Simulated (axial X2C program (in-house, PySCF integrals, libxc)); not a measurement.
## Density and ELF of CnH

All values were computed with an axial X2C code built on PySCF integrals. Two-component (2c) means X2C with spin–orbit coupling and atomic mean-field two-electron Coulomb and Gaunt terms. Basis: Cn dyall-cv3z [14s16p12d8f4g], H dyall-v3z [6s2p1d] (cores contracted in-house); Gaussian nuclei, density fitting, unrestricted open shells. Masses: Cn 285 u (mass number), H 1.008 u.

PBE0, two-component, state Ω = 1/2 (⟨Sz⟩ = 0.37, ⟨Lz⟩ = 0.13 at PBE0); Cn at z = 0, H at z = 1.659 Å.

The maps cover the half plane through the axis: z from -2.4 to 3.6 Å along the bond, ρ from 0.15 to 2.25 Å away from it.

log10 of the density in e/bohr³:

```
 ρ\z  -2.4  -1.8  -1.2  -0.6   0.0   0.6   1.2   1.8   2.4   3.0   3.6
0.15  -2.9  -2.1  -1.2   0.1   2.1   0.0  -0.8  -0.8  -1.8  -2.8  -3.7
0.45  -3.0  -2.2  -1.3  -0.3   0.6  -0.3  -1.0  -1.2  -2.0  -2.9  -3.7
0.75  -3.1  -2.3  -1.5  -0.7  -0.3  -0.7  -1.4  -1.7  -2.3  -3.1  -3.8
1.05  -3.3  -2.6  -1.8  -1.2  -0.9  -1.2  -1.7  -2.1  -2.6  -3.3  -4.0
1.35  -3.5  -2.8  -2.2  -1.7  -1.4  -1.7  -2.1  -2.5  -3.0  -3.6  -4.2
1.65  -3.7  -3.1  -2.6  -2.1  -2.0  -2.1  -2.5  -3.0  -3.4  -3.9  -4.5
1.95  -4.0  -3.5  -3.0  -2.6  -2.5  -2.6  -3.0  -3.4  -3.7  -4.2  -4.7
2.25  -4.3  -3.8  -3.4  -3.1  -3.0  -3.1  -3.4  -3.8  -4.1  -4.5  -5.0
```

Electron localisation function (collinear form, no current term, damped to 0 at low density):

```
 ρ\z  -2.4  -1.8  -1.2  -0.6   0.0   0.6   1.2   1.8   2.4   3.0   3.6
0.15  0.49  0.61  0.47  0.50  0.58  0.49  0.74  1.00  0.99  0.89  0.08
0.45  0.45  0.58  0.49  0.53  0.45  0.51  0.61  0.99  0.99  0.84  0.05
0.75  0.36  0.53  0.49  0.52  0.53  0.51  0.45  0.91  0.94  0.70  0.02
1.05  0.23  0.43  0.44  0.49  0.52  0.47  0.32  0.64  0.79  0.39  0.01
1.35  0.10  0.30  0.35  0.41  0.45  0.39  0.21  0.30  0.45  0.10  0.00
1.65  0.03  0.16  0.23  0.29  0.33  0.27  0.12  0.10  0.12  0.01  0.00
1.95  0.00  0.05  0.11  0.16  0.19  0.14  0.05  0.03  0.01  0.00  0.00
2.25  0.00  0.01  0.04  0.06  0.08  0.05  0.02  0.01  0.00  0.00  0.00
```

Axial spin density in 10⁻³ e/bohr³:

```
 ρ\z  -2.4  -1.8  -1.2  -0.6   0.0   0.6  1.2   1.8  2.4  3.0  3.6
0.15   1.0   6.1  30.3  12.4  -4.0  36.7  4.3  56.9  8.7  1.2  0.2
0.45   0.9   4.9  21.4  13.7   4.7   1.0  1.9  21.2  5.9  1.0  0.2
0.75   0.7   3.2  11.5   8.7   0.9  -5.8  0.6   7.3  3.1  0.7  0.1
1.05   0.4   1.8   5.2   3.7  -1.9  -3.1  0.1   2.5  1.4  0.4  0.1
1.35   0.3   0.9   2.1   1.3  -1.1  -1.4  0.0   0.9  0.6  0.2  0.1
1.65   0.1   0.4   0.8   0.4  -0.5  -0.6  0.0   0.3  0.2  0.1  0.0
1.95   0.1   0.2   0.3   0.1  -0.2  -0.2  0.0   0.1  0.1  0.1  0.0
2.25   0.0   0.1   0.1   0.0  -0.1  -0.1  0.0   0.0  0.0  0.0  0.0
```

The state is a single determinant with fixed occupations, the lowest that a limited PBE0 search found. Density functionals use the spin component along the axis (collinear).

Cost: the calculation behind this (2 atoms in its input) took 13 s (wall time) on one thread of Intel Xeon at 2.3 GHz. The host was shared with other jobs, which can slow a run.
